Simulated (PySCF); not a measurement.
## A survey of $^{29}$Si NMR shifts

How the numbers were obtained: geometry from GFN2-xTB, GIAO PBE0/pcSseg-1 shieldings, in PySCF 2.14.0 with density-fitted response routines (non-relativistic Hamiltonian, fast rotation and ring inversion assumed for equivalent nuclei, isolated molecule, a single conformation).

Shieldings were converted by a linear fit to measured shifts: $^{29}$Si: δ = 279.94 − 0.822σ (rms 8.9 ppm, 72 shifts, 25.8 ppm with the 6 outliers that the fit left out vs TMS, solution or neat liquid). A few per cent of atoms miss by over 2 rms, more outside the fitted compound classes.

Question: Give the $^{29}$Si shifts of `CO[Si@H](O)n1cccc1C`, `CS[Si@@](N)(C#N)N[SiH2]C#N`, `CC[SiH2][SiH2]C`, `CC(C)OC(=O)[SiH2]CC#N`, `CC(=S)[C@@H]1[SiH2]SCS[C@@H]1F`, `C[C@H](F)[SiH2][SiH2][SiH3]`.

Answer: 
```tsv
compound	environment	δ (ppm)
CO[Si@H](O)n1cccc1C	silicon bonded to N, 2 O, H	-51.6
[CH3:1][S:2][Si@@:3]([NH2:4])([C:5]#[N:6])[NH:7][SiH2:8][C:9]#[N:10]	Si3: silicon bonded to C, 2 N, S	-37.0
[CH3:1][S:2][Si@@:3]([NH2:4])([C:5]#[N:6])[NH:7][SiH2:8][C:9]#[N:10]	Si8: silicon bonded to C, N, 2 H	-59.7
[CH3:1][CH2:2][SiH2:3][SiH2:4][CH3:5]	Si3: silicon bonded to C, Si, 2 H	-61.8
[CH3:1][CH2:2][SiH2:3][SiH2:4][CH3:5]	Si4: silicon bonded to C, Si, 2 H	-72.4
CC(C)OC(=O)[SiH2]CC#N	silicon bonded to 2 C, 2 H	-55.2
CC(=S)[C@@H]1[SiH2]SCS[C@@H]1F	silicon bonded to C, S, 2 H, in a 6-membered ring	-22.6
[CH3:1][C@H:2]([F:3])[SiH2:4][SiH2:5][SiH3:6]	Si4: silicon bonded to C, Si, 2 H	-61.0
[CH3:1][C@H:2]([F:3])[SiH2:4][SiH2:5][SiH3:6]	Si6: silicon bonded to Si, 3 H	-99.0
[CH3:1][C@H:2]([F:3])[SiH2:4][SiH2:5][SiH3:6]	Si5: silicon bonded to 2 Si, 2 H	-118.6
```

Time and hardware: 6 timed runs behind this (PBE0/pcSseg-1 NMR shielding; inputs of 17 to 21 atoms) took 32 s to 2.4 min of wall time each (median 73 s), on one thread of Arm Neoverse N1 or Arm Neoverse V2. The hosts were shared with other jobs, which can slow a run.
